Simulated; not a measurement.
Reactions of `C=[C](C)[InH2]`.

Isolated molecules relaxed with PBE0-D4/def2-TZVP; ΔE leaves out vibrations. CBS: MP2 limit from def2 TZ/QZ plus the TZ coupled-cluster correction, frozen cores. This one scheme is used for every species. Functionals use def2-TZVPP. Triplets are unrestricted, without spin–orbit coupling. def2 core potentials past Kr. For Ge, In, Se outer-core shells are correlated without core-valence functions, which leaves a few kJ/mol of doubt a bond. Scalar relativity is left out up to krypton. Each species was taken in one conformer, which may not be the lowest.

```csv
reaction,CCSD(T)/CBS(def2) (kJ/mol)
`C=[C](C)[InH2]` + `C[SiH2]F` → `CC[SiH2]F` + `C=[CH][InH2]`,?
`C=[C](C)[InH2]` + `C[SeH]` → `C[Se][InH2]` + `C=CC`,-137
`C=[C](C)[InH2]` + `BC(=C)[O][GeH3]` → `BC(=C)[O][InH2]` + `C=[C](C)[GeH3]`,-33
`C=[C](C)[InH2]` → `C=C[CH2][InH2]`,-10
`C=[C](C)[InH2]` + `C=O` → `O=[CH][InH2]` + `C=CC`,12
`C=[C](C)[InH2]` → `C=[CH][InH2]` + `[CH2]` (triplet),?
`C=[C](C)[InH2]` + H₂ → `C=[CH][InH2]` + CH₄,-59
`C=[C](C)[InH2]` + `NC(O)CO` → `N[CH](O)[InH2]` + `C=C(C)CO`,31
```

Fill in the missing values. (Best estimate.)

The calculation gave: `C=[C](C)[InH2]` + `C[SiH2]F` → `CC[SiH2]F` + `C=[CH][InH2]`: +20.2 kJ/mol; `C=[C](C)[InH2]` → `C=[CH][InH2]` + `[CH2]` (triplet): +443.7 kJ/mol.

Largest T1 diagnostic: 0.017, for `O=[CH][InH2]`.

Wall-clock times of runs on species here (2 to 13 atoms): PBE0-D4/def2-TZVPP single point (19 runs), 0.05 to 14 s each on 2 to 4 threads; PBE0-D4/def2-TZVP vibrational analysis (17 runs), 0.15 s to 7.5 min each on 2 to 4 threads, plus one NVIDIA H100 GPU for one of the runs. They ran on various AMD EPYC, Arm Neoverse and Intel Xeon processors (where recorded). Some hosts and some GPUs were shared, and the program was a development build.
